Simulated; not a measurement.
Calculated with an electronic-structure code (gas phase, PBE0-D4/def2-TZVP geometries, no zero-point term in ΔE). CBS: MP2 limit from def2 TZ/QZ plus the TZ coupled-cluster correction, frozen cores. DFT in def2-TZVPP. One conformer a species, not always the lowest.

Consider the formal exchange of groups at the Si–B bond: `CNB[SiH3]` + `CCF` → `FCC[SiH3]` + `BNC`.

| level | ΔE (kJ/mol) |
| --- | --- |
| revPBE-D4 | 5.4 |
| B97M-V | 5.0 |
| r2SCAN0-D4 | -0.8 |
| HF/def2-QZVPP | -8.1 |

**Question.** What does CCSD(T)/CBS give? (Estimate.)

**Answer.** The program gave: -2.7 kJ/mol. The listed levels differ from it by 8.1, 7.7, 1.9, -5.4 kJ/mol.

Largest T1 diagnostic among the species: 0.014.

Leaving LDA and LC-ωPBE aside and taking each functional with its dispersion term where it has one, the values, not all of them listed here, spread over 13.7 kJ/mol, from ωB97M-V to PBE-D4. At CCSD(T), def2-SVP lies +3.3 kJ/mol from the extrapolated value and def2-TZVPP +0.5 kJ/mol. From PBE to PBE0 (25 % exact exchange), in def2-TZVPP and without D4, ΔE moves by −3.4 kJ/mol.

CCSD(T)/CBS has its own doubt, a few kJ/mol and more with outer-core shells, so smaller differences from it don't rank the levels.

Wall-clock times of runs on species here (8 to 12 atoms): revPBE-D4/def2-TZVPP single point (4 runs), 0.75 to 3.2 s each; CCSD(T)/def2-TZVPP single point (4 runs), 9.5 s to 9.9 min each. They ran on 2 to 4 threads of Arm Neoverse V1 or Arm Neoverse V2 (where recorded). Some hosts were shared, so the times are rough. The program was a development build.
